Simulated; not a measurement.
Method: r2SCAN-D4/def2-SVP. No frequencies were computed at this level; a stability line speaks of the orbitals, not of the geometry.

Input:
```yaml
crystal:
  periodic: [false, false, false]
  atoms:
    - { symbol: Co, position_ang: [-0.118715, 0.091062, -0.26122] }
    - { symbol: O, position_ang: [-1.436408, -0.887937, -0.009681] }
    - { symbol: H, position_ang: [-2.302753, -1.245591, 0.13427] }
    - { symbol: O, position_ang: [1.203429, 1.06396, -0.509675] }
    - { symbol: H, position_ang: [1.979922, 1.50139, -0.832555] }
basis:
  gaussian: { orbitals: def2-svp }
hamiltonian:
  xc: r2scan
  dispersion: d4
relax:
  max_steps: 150
magnetization:
  spin_polarized: true
  initial_magnetization: 3
```

Output:

```
WARN dft: RAYON_NUM_THREADS=2 ignored (pool sized by the plan → 2); use --threads N
Functional definition: r2SCAN
788 factors; their error is unknown
mean field evaluation 1: about -41734.1196 eV, gradient 5.0e1 eV
mean field evaluation 2: about -41715.9729 eV, gradient 8.6e1 eV
mean field evaluation 4: about -41743.4662 eV, gradient 1.1e1 eV
mean field evaluation 8: about -41743.8371 eV, gradient 1.5e-1 eV
mean field evaluation 16: about -41743.8193 eV, gradient 2.0e-3 eV
mean field evaluation 32: about -41743.8193 eV, gradient 6.4e-4 eV
mean field evaluation 64: about -41743.8193 eV, gradient 5.0e-5 eV
mean field evaluation 96: about -41742.7381 eV, gradient 6.1e-1 eV
mean field evaluation 128: about -41743.2092 eV, gradient 5.5e0 eV
mean field evaluation 160: about -41742.9517 eV, gradient 2.6e0 eV
mean field -41743.81934196 eV, -1534.0570658401 hartree, gradient 1.0e-9 eV, S^2 3.766502; 21 other end points of the search recorded, 0 dependent functions left out
reference -41743.81936749 eV, -1534.0570667781 hartree; 24, 21 occupied and 45, 48 virtual orbitals, 788 factors
relax step   1: F+E_penalty+E_count = -41743.83237853 eV  Δ(F+E_penalty+E_count) = +0.000e0 eV  max|allowed force component| = 8.324e-1 eV/Å  Δτ_max = 0.0000 Å  (761 SCF iters, accepted)
these checks for a lower state are left out or cut short: starts, cluster_reference, orbital_swaps, neighbouring_geometries, increment
788 factors; their error is unknown
mean field evaluation 192: about -41743.8401 eV, gradient 1.3e-5 eV
mean field evaluation 224: about -41743.8401 eV, gradient 4.6e-2 eV
mean field -41743.84012341 eV, -1534.0578295444 hartree, gradient 2.5e-10 eV, S^2 3.765442; 1 other end points of the search recorded, 0 dependent functions left out
reference -41743.84014843 eV, -1534.0578304638 hartree; 24, 21 occupied and 45, 48 virtual orbitals, 788 factors
relax step   2: F+E_penalty+E_count = -41743.85303296 eV  Δ(F+E_penalty+E_count) = -2.065e-2 eV  max|allowed force component| = 2.052e0 eV/Å  Δτ_max = 0.1473 Å  (454 SCF iters, accepted)
these checks for a lower state are left out or cut short: starts, cluster_reference, orbital_swaps, neighbouring_geometries, increment
788 factors; their error is unknown
mean field evaluation 256: about -41743.7532 eV, gradient 2.3e-9 eV
mean field -41743.75316411 eV, -1534.0546338490 hartree, gradient 2.2e-10 eV, S^2 3.764396; 1 other end points of the search recorded, 0 dependent functions left out
reference -41743.75318869 eV, -1534.0546347521 hartree; 24, 21 occupied and 45, 48 virtual orbitals, 788 factors
relax step   3: F+E_penalty+E_count = -41743.76596620 eV  Δ(F+E_penalty+E_count) = +8.707e-2 eV  max|allowed force component| = 2.598e0 eV/Å  Δτ_max = 0.1937 Å  (277 SCF iters, rejected (line search))
these checks for a lower state are left out or cut short: starts, cluster_reference, orbital_swaps, neighbouring_geometries, increment
788 factors; their error is unknown
mean field evaluation 288: about -41743.9205 eV, gradient 3.9e-3 eV
mean field evaluation 320: about -41743.9392 eV, gradient 6.4e-2 eV
mean field -41743.92058431 eV, -1534.0607864279 hartree, gradient 1.5e-9 eV, S^2 3.763416; 1 other end points of the search recorded, 0 dependent functions left out
reference -41743.92060920 eV, -1534.0607873423 hartree; 24, 21 occupied and 45, 48 virtual orbitals, 788 factors
relax step   4: F+E_penalty+E_count = -41743.93339347 eV  Δ(F+E_penalty+E_count) = -8.036e-2 eV  max|allowed force component| = 5.398e-2 eV/Å  Δτ_max = 0.0917 Å  (285 SCF iters, accepted)
these checks for a lower state are left out or cut short: starts, cluster_reference, orbital_swaps, neighbouring_geometries, increment
788 factors; their error is unknown
mean field -41743.92601339 eV, -1534.0609859427 hartree, gradient 1.8e-9 eV, S^2 3.762525; 0 other end points of the search recorded, 0 dependent functions left out
reference -41743.92603823 eV, -1534.0609868558 hartree; 24, 21 occupied and 45, 48 virtual orbitals, 788 factors
relax step   5: F+E_penalty+E_count = -41743.93882097 eV  Δ(F+E_penalty+E_count) = -5.428e-3 eV  max|allowed force component| = 5.552e-2 eV/Å  Δτ_max = 0.0335 Å  (191 SCF iters, accepted)
these checks for a lower state are left out or cut short: starts, cluster_reference, orbital_swaps, neighbouring_geometries, increment
788 factors; their error is unknown
mean field evaluation 352: about -41743.9211 eV, gradient 1.7e0 eV
mean field -41743.92824060 eV, -1534.0610677914 hartree, gradient 1.5e-9 eV, S^2 3.761844; 0 other end points of the search recorded, 0 dependent functions left out
reference -41743.92826544 eV, -1534.0610687042 hartree; 24, 21 occupied and 45, 48 virtual orbitals, 788 factors
relax step   6: F+E_penalty+E_count = -41743.94105236 eV  Δ(F+E_penalty+E_count) = -2.231e-3 eV  max|allowed force component| = 1.314e-2 eV/Å  Δτ_max = 0.0293 Å  (207 SCF iters, accepted)
these checks for a lower state are left out or cut short: starts, cluster_reference, orbital_swaps, neighbouring_geometries, increment
788 factors; their error is unknown
mean field evaluation 384: about -41743.9283 eV, gradient 2.9e-5 eV
mean field -41743.92833025 eV, -1534.0610710856 hartree, gradient 1.9e-9 eV, S^2 3.761650; 0 other end points of the search recorded, 0 dependent functions left out
reference -41743.92835508 eV, -1534.0610719984 hartree; 24, 21 occupied and 45, 48 virtual orbitals, 788 factors
relax step   7: F+E_penalty+E_count = -41743.94114273 eV  Δ(F+E_penalty+E_count) = -9.037e-5 eV  max|allowed force component| = 8.225e-3 eV/Å  Δτ_max = 0.0118 Å  (180 SCF iters, accepted)
788 factors; their error is unknown
mean field evaluation 416: about -41743.9260 eV, gradient 2.7e-3 eV
mean field evaluation 448: about -41743.9045 eV, gradient 3.9e0 eV
mean field -41743.92833025 eV, -1534.0610710856 hartree, gradient 1.9e-9 eV, S^2 3.761650; 8 other end points of the search recorded, 0 dependent functions left out
reference -41743.92835508 eV, -1534.0610719984 hartree; 24, 21 occupied and 45, 48 virtual orbitals, 788 factors
Total energy: -41743.94116757 eV, -1534.0615428486 hartree
Atom 0 at    -0.134599     0.104077    -0.295782 Å, force     0.003541    -0.001788     0.008225 eV/Å
Atom 1 at    -1.401683    -1.052603    -0.129125 Å, force    -0.002100     0.002545    -0.005025 eV/Å
Atom 2 at    -2.286445    -1.141047     0.233323 Å, force     0.000142    -0.001223     0.001149 eV/Å
Atom 3 at     1.133732     1.259999    -0.458196 Å, force    -0.007140    -0.000599    -0.003830 eV/Å
Atom 4 at     2.014470     1.352458    -0.829082 Å, force     0.005557     0.001065    -0.000519 eV/Å
Dipole moment:    -0.001470     0.001353    -0.003485 e Å
```

Cost: very roughly 6 core-minutes.
